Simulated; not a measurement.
Question: The mean radii <r> (bohr) of the occupied orbitals of an atom or ion are listed with their occupations. Calculated with a radial shooting solver on a logarithmic mesh with Libxc functionals: Dirac Kohn-Sham, BLYP, spin-unpolarised, spherical densities, point nucleus.

| orbital | occ. | <r> |
|---|---|---|
| 1s1/2 | 2 | 0.01320 |
| 2s1/2 | 2 | 0.05462 |
| 2p1/2 | 2 | 0.04412 |
| 2p3/2 | 4 | 0.05463 |
| 3s1/2 | 2 | 0.1424 |
| 3p1/2 | 2 | 0.1336 |
| 3p3/2 | 4 | 0.1525 |
| 3d3/2 | 4 | 0.1313 |
| 3d5/2 | 6 | 0.1369 |
| 4s1/2 | 2 | 0.3089 |
| 4p1/2 | 2 | 0.3069 |
| 4p3/2 | 4 | 0.3440 |
| 4d3/2 | 4 | 0.3398 |
| 4d5/2 | 6 | 0.3508 |
| 4f5/2 | 6 | 0.3380 |
| 4f7/2 | 8 | 0.3433 |
| 5s1/2 | 2 | 0.6396 |
| 5p1/2 | 2 | 0.6639 |
| 5p3/2 | 4 | 0.7437 |
| 5d3/2 | 4 | 0.8284 |
| 5d5/2 | 6 | 0.8566 |
| 6s1/2 | 2 | 1.419 |
| 6p1/2 | 2 | 1.590 |
| 6p3/2 | 4 | 1.841 |
| 5f5/2 | 2.57143 | 1.371 |
| 5f7/2 | 3.42857 | 1.421 |

Name the element and its charge. Open shells, if any, are shared by 2j + 1.

Answer: Z = 94, plutonium, charge +2: Pu2+ in [Rn] 5f6. The 1s radius gives Z: for a bare nucleus <r> = (2 gamma + 1)/(2Z) with gamma = sqrt(1 - (Z/c)^2), 0.01306 bohr for Z = 94, and screening makes it slightly larger (0.01320 here). The occupations add up to 92, and the charge is Z minus that.

Cost: the calculation behind this took 0.21 s of wall time on one thread (processor not recorded).
